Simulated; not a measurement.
Total energies of Zr(C5H4Me)H3 (C6H10Zr) from the program at PBE0-D4/def2-TZVP, gas phase (1 Eh = 27.2114 eV = 2625.5 kJ/mol). The reference geometry is relaxed at PBE-D4/def2-SVP.

```csv
atom,x (Å),y (Å),z (Å)
Zr1,0.973,-1.126,-0.765
C2,-0.763,0.418,0.132
C3,-2.150,0.383,-0.439
C4,-0.281,-0.355,1.235
C5,1.093,-0.025,1.443
C6,1.466,0.954,0.480
C7,0.322,1.227,-0.332
H8,-2.151,0.634,-1.517
H9,-2.798,1.123,0.079
H10,-2.618,-0.613,-0.309
H11,-0.870,-1.072,1.817
H12,1.759,-0.473,2.192
H13,2.463,1.396,0.367
H14,0.276,1.933,-1.170
H15,0.491,-0.470,-2.453
H16,-0.037,-2.608,-0.217
H17,2.824,-1.326,-0.542
```

```tsv
state	geometry	energy (Eh)
charge 0 singlet	reference	-281.48133
charge 1 doublet	reference	-281.14454
charge 1 doublet	relaxed at PBE-D4/def2-SVP	-281.19628
free Zr atom (triplet)	–	-46.88229
free C atom (triplet)	–	-37.80537
free H atom (doublet)	–	-0.50104
```

In the def2 sets Zr takes a core potential; there is no spin–orbit coupling.

(1) Work out the vertical ionisation energy to the doublet.

(2) How much does the charge 1 doublet relax, and what is the adiabatic ionisation energy?

(3) What is the binding energy per atom against free atoms?

(1) E(charge 1 doublet) − E(charge 0 singlet) = -281.14454 − (-281.48133) = 0.33679 Eh = 9.16 eV. For comparison, −ε of the highest occupied level is 7.45 eV at this level, 1.71 eV less.

(2) Relaxation: -281.14454 − (-281.19628) = 0.05174 Eh = 1.41 eV. Adiabatic ionisation energy: 0.28505 Eh = 7.76 eV, without zero-point energy. Bonds change on the way (1 lost, 1 formed), so the relaxed form is another species. 

(3) Atoms: 1 × (-46.88229) + 6 × (-37.80537) + 10 × (-0.50104) = -278.72491 Eh. Binding: -278.72491 − (-281.48133) = 2.75642 Eh = 75.01 eV, or 4.41 eV for each of 17 atoms (no zero-point energy, no counterpoise term).

Time and hardware: 3 timed runs behind this (PBE0-D4/def2-TZVP single point; inputs of 17 atoms) took 2.4 to 6.5 s of wall time each, on one NVIDIA H100 GPU, with 2 threads of AMD EPYC 7R13. Launch command: `dft run in.yaml --threads 2 --pin off --events-out ev --progress --plain --max-ram 20480MiB --backend cuda --devices 0, --max-vram 18GiB`. The hosts and some GPUs were shared, and the program was a development build.
